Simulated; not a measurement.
Consider the ligand exchange at a Ge–C bond: `S=[CH][GeH3]` + `OC(O)=S` → `OC(=S)[O][GeH3]` + `C=S`.

Calculated with an electronic-structure code (gas phase, PBE0-D4/def2-TZVP geometries, no zero-point term in ΔE). CBS: MP2 limit from def2 TZ/QZ plus the TZ coupled-cluster correction, frozen cores. This one scheme is used for every species. DFT in def2-TZVPP. B3LYP here is the variant with VWN-RPA as its local correlation; programs differ in this. For Ge outer-core shells are correlated without core-valence functions, which leaves a few kJ/mol of doubt a bond. Scalar relativity is left out up to krypton. Each species was taken in one conformer, which may not be the lowest.

```csv
level,ΔE (kJ/mol)
B3LYP-D4,-48.2
B2PLYP,-48.2
PBE,-34.7
r2SCAN,-42.5
SCS-MP2/def2-TZVPP,-50.5
CCSD/def2-TZVPP,-48.5
HF/def2-QZVPP,-62.6
SCS-MP2/def2-QZVPP,-49.4
```

**Question.** What does CCSD(T)/CBS give? (An estimate is asked.)

**Answer.** Computed: -44.4 kJ/mol. The listed levels differ from it by -3.8, -3.8, 9.7, 1.9, -6.1, -4.1, -18.2, -5.0 kJ/mol.

Largest T1 diagnostic among the species: 0.016.

In def2-TZVPP, CCSD(T) changes the Hartree–Fock value by +14.1 kJ/mol (the triples alone add +1.3 kJ/mol) and MP2 changes it by +15.2 kJ/mol.

CCSD(T)/CBS has its own doubt, a few kJ/mol and more with outer-core shells, so smaller differences from it don't rank the levels.

Wall times of runs on species here (4 to 9 atoms): PBE0-D4/def2-TZVPP single point (4 runs), 0.6 to 3.5 s each; CCSD(T)/def2-TZVPP single point (4 runs), 1.8 s to 3.4 min each. They ran on 2 to 4 threads of Arm Neoverse V1 or Intel Xeon Platinum 8581C. The hosts were shared, and the program was a development build.
